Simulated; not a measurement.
The numbers below are computed, except where a source is named.
Task: Po IV, configuration [Hg] 6p1. Level of theory: scalar-relativistic Kohn-Sham, PBE, spin-unpolarised, spherical densities, point nucleus (a radial shooting solver on a logarithmic mesh with Libxc functionals). Some entries of the table are withheld. Estimate them.

orbital,occ.,eigenvalue (eV),<r> (bohr)
1s,2,(1),0.01553
2s,2,-16866.36,0.06536
2p,6,-14386.58,0.05968
3s,2,-4115.675,0.1687
3p,6,-3409.958,0.1711
3d,10,-2713.463,0.1551
4s,2,-979.6747,0.3700
4p,6,(2),0.3954
4d,10,-488.2024,(3)
4f,14,(4),0.4289
5s,2,-201.0373,0.8090
5p,6,-135.2799,0.9201
5d,10,-62.0921,1.163
6s,2,-43.6357,1.926
6p,1,-29.9813,2.365

Result: 
(1) 1s eigenvalue (eV): -93320.12
(2) 4p eigenvalue (eV): -748.5744
(3) 4d <r> (bohr): 0.4143
(4) 4f eigenvalue (eV): -202.3940

Cost: the run behind this took 0.16 s of wall time on one thread (processor not recorded).
